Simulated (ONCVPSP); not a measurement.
Pseudopotential generation for plutonium: ONCV, PBEsol, scalar-relativistic.

ONCVPSP 4.0.1 input, shortened (lines: element, Z, core and valence counts, functional; n l f; lmax; l rc ep ncon nbas qcut; lloc lpopt rc5 dvloc0; l nproj debl; icmod fcfact rcfact), PBEsol, scalar-relativistic:

```
  Pu 94.00   13    4  -116133      upf
    1    0    2.00
    2    0    2.00
    2    1    6.00
    3    0    2.00
    3    1    6.00
    3    2   10.00
    4    0    2.00
    4    1    6.00
    4    2   10.00
    4    3   14.00
    5    0    2.00
    5    1    6.00
    5    2   10.00
    5    3    6.00
    6    0    2.00
    6    1    6.00
    7    0    1.00
    3
    0    2.30    0.00    4    7    6.60
    1    2.45    0.00    4    9    7.10
    2    1.70    0.20    5    9    6.60
    3    1.70    0.00    4    9   10.70
    2    5    1.70    0.00
    0    3    1.70
    1    1    3.90
    2    0    2.80
    3    2    2.00
    1    0.25    0.00
```

In the d channel the program set the typed energies aside and used 0.050 Ha.

All-electron outer shells of the reference configuration (PBEsol, scalar-relativistic, ld1.x):

```
shell  level (eV)  outermost node (bohr)  outermost maximum (bohr)
   6s      -55.30                   0.75                      1.29
   6p      -28.64                   0.85                      1.56
   7s       -8.93                   1.69                      3.30
   5f       -8.15                   0.42                      0.99
```

(1) Estimate the cutoffs (Ha) at which the residual kinetic energy of the hardest occupied pseudo-wave falls to 1 and 0.1 mHa per electron.

(2) Does the potential have ghost states?

(3) Which valence shell sets the plane-wave cutoff?

## Answers

(1) 42 Ha and 48 Ha.

(2) Ghosts flagged at negative energy: p at -53.8 eV; no localised positive-energy state flagged. A true bound ghost makes a file unfit for plane-wave use.

(3) 5f: 42 Ha for 1 mHa per electron, against 13 Ha for 6p.

Its largest configuration-test error is -191 meV (5f5 6s2 6p6 7s0). 1 of 4 tests not solved or not reliable.

Timing: the ONCVPSP run behind this needed 6.4 s on one thread (processor not recorded).
